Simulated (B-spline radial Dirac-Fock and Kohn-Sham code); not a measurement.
Model: multi-electron Dirac-Fock with separately optimised hole states, Breit and Lamb-shift corrections added in first order. Program: a radial finite-basis atomic code. Correlation energy is missing from these numbers.

Q: An atom or ion in its tabulated ground configuration has these computed binding energies (the last is its least bound level). Which is it?

| level | binding energy (eV) |
| --- | --- |
| 2p1/2 | 16416.4 |
| 3d3/2 | 2971.7 |
| 4p1/2 | 1032.6 |
| 4f5/2 | 356.6 |
| 5s | 348.0 |
| 5p3/2 | 266.5 |
| 5d | 188.9 |

A: Po¹⁰⁺: Z = 84 with 74 electrons, [Xe] 4f14 5d6.
